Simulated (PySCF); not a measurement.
**Ionisation energy of Db(64+) by level of theory**

Db(64+) [Kr] 4d5 (6S) → Db(65+) [Kr] 4d4 (5D), as a difference of total energies. All numbers are calculated (PySCF 2.14, the spin-free X2C one-electron Hamiltonian (Gaussian nucleus), in an even-tempered Gaussian basis (18 s from 10 bohr⁻², ratio 2.5; 14 p from 14 bohr⁻², ratio 2.5; 8 d from 14 bohr⁻², ratio 2.5; 4 f from 59 bohr⁻², ratio 2.7; 3 g from 89 bohr⁻², ratio 2.7)). The calculations carry no spin-orbit coupling.

```
 method  ionisation energy (eV)
    UHF                  4475.7
r2SCANh                  4476.6
 M06-2X                  4476.5
```

Spin-orbit coupling is strong in these open shells (close to jj coupling). The scalar numbers leave it out and a first-order estimate fails, so it can dominate the gap to the real levels.

Breit and QED terms and the two-electron picture change are absent.

For comparison: 4411 ± 24 eV (theoretical estimate listed by NIST; NIST Atomic Spectra Database, ionization energies).
